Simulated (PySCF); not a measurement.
Computed magnetic data of one metal complex (SC-NEVPT2 in the d shell, PySCF, with spin-orbit coupling):

```tsv
T / K	χT / cm³ K mol⁻¹	μeff / μB
2	0.022	0.42
5	0.055	0.66
10	0.110	0.94
20	0.220	1.33
30	0.331	1.63
50	0.551	2.10
75	0.826	2.57
100	1.092	2.96
150	1.548	3.52
200	1.866	3.86
250	2.070	4.07
300	2.201	4.20
```

Powder magnetisation at 2 K: 0.01 μB at 0.5 T, 0.02 μB at 1 T, 0.04 μB at 2 T, 0.06 μB at 3 T, 0.10 μB at 5 T, 0.14 μB at 7 T.

Question: Which of these complexes, all computed at model or optimised geometries, gave the data?
A. [Ti(NCH)4]2+ (d2, tetrahedral)
B. [Ni(NH3)4]2+ (d8, tetrahedral)
C. [Ru(OH)6]2- (d4, octahedral)
D. [Ti(H2O)6]2+ (d2, octahedral)

Answer: B. [Ni(NH3)4]2+ (d8, tetrahedral) has NEVPT2: 2S+1 = 3, 4.20 μB at 300 K, 0.94 μB at 10 K, 0.14 μB at 7 T. The others: [Ti(H2O)6]2+ (d2, octahedral) has NEVPT2: 2S+1 = 3, 2.98 μB at 300 K, 1.05 μB at 10 K, 0.39 μB at 7 T; [Ti(NCH)4]2+ (d2, tetrahedral) has NEVPT2: 2S+1 = 3, 2.86 μB at 300 K, 2.74 μB at 10 K, 1.92 μB at 7 T; [Ru(OH)6]2- (d4, octahedral) has NEVPT2: 2S+1 = 3, 2.91 μB at 300 K, 0.92 μB at 10 K, 0.13 μB at 7 T.

The d shell alone is too small an active space for [Ru(OH)6]2- (an active orbital has only 0.59 squared overlap with the free ion's shell): its levels, fitted parameters, g values and moments show what this model gives and aren't sound predictions.

On [Ni(NH3)4]2+: The ground state is orbitally degenerate in this regular structure, which would distort (Jahn–Teller), so its moment is that of the undistorted model.

Timing: 4 timed runs behind this (inputs of 13 to 19 atoms) took 11 to 37 s of wall time each, on one thread of Arm Neoverse V1. The hosts were shared with other jobs.
